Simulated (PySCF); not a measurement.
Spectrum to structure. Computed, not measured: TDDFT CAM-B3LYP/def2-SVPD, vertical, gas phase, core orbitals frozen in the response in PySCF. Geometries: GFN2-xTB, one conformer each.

```json
{"state": "S1", "E (eV)": "7.33", "λ (nm)": "169.0", "f": "0.0055"}
{"state": "S2", "E (eV)": "7.50", "λ (nm)": "165.3", "f": "0.013"}
{"state": "S3", "E (eV)": "7.71", "λ (nm)": "160.9", "f": "0.0080"}
{"state": "S4", "E (eV)": "7.82", "λ (nm)": "158.5", "f": "0.0013"}
{"state": "S5", "E (eV)": "8.07", "λ (nm)": "153.6", "f": "0.028"}
{"state": "S6", "E (eV)": "8.25", "λ (nm)": "150.3", "f": "0.0017"}
{"state": "S7", "E (eV)": "8.32", "λ (nm)": "149.0", "f": "0.045"}
{"state": "S8", "E (eV)": "8.34", "λ (nm)": "148.7", "f": "0.0021"}
```

Orbital energies (eV): HOMO-3 -10.76, HOMO-2 -10.63, HOMO-1 -10.05, HOMO -9.96, LUMO 0.67, LUMO+1 0.95, LUMO+2 1.10.

Problem. Which candidate is it?
A. `O=C=C(Cl)/C=C/[SiH3]`
B. `C[Si@@H]1C=CO[C@@H]1CF`
C. `FC(F)[SiH2]O[SiH2]O[SiH3]`

Solution. C. Its S1, at 7.33 eV, is the highest among the candidates; the nearest of the others has S1 at 6.12 eV. S1 is HOMO→LUMO (40%), HOMO→LUMO+1 (37%). Löwdin shares by element: HOMO carbon 20%, silicon 14% or more, oxygen 14% or more, fluorine 12% or more (atoms not listed hold the other 39%); LUMO silicon 51%, hydrogen 6% or more (atoms not listed hold the other 43%). At the same level the other candidates give, for their lowest levels:
- `O=C=C(Cl)/C=C/[SiH3]`: 2.69 eV (f 0.000); 5.56 eV (f 0.601); 5.79 eV (f 0.000); 5.90 eV (f 0.001); 6.21 eV (f 0.022); T1 2.33 eV; HOMO -7.94, LUMO -1.17 eV
- `C[Si@@H]1C=CO[C@@H]1CF`: 6.12 eV (f 0.154); 6.47 eV (f 0.010); 6.78 eV (f 0.017); 7.04 eV (f 0.005); 7.12 eV (f 0.010); T1 4.12 eV; HOMO -8.12, LUMO 1.02 eV

Shape of the structure used: `[F:1][CH:2]([F:3])[SiH2:4][O:5][SiH2:6][O:7][SiH3:8]`: F1–C2–Si4–O5 70°, C2–Si4–O5–Si6 -12°, Si4–O5–Si6–O7 26°, O5–Si6–O7–Si8 -14°.
Triplets come from the Tamm–Dancoff approximation.

Timing: 3 timed runs behind this (TDDFT CAM-B3LYP/def2-SVPD; inputs of 12 to 17 atoms) took 25 to 85 s of wall time each, on one thread of AMD EPYC 7R43 or Arm Neoverse V2. The hosts were shared with other jobs, which can slow a run.
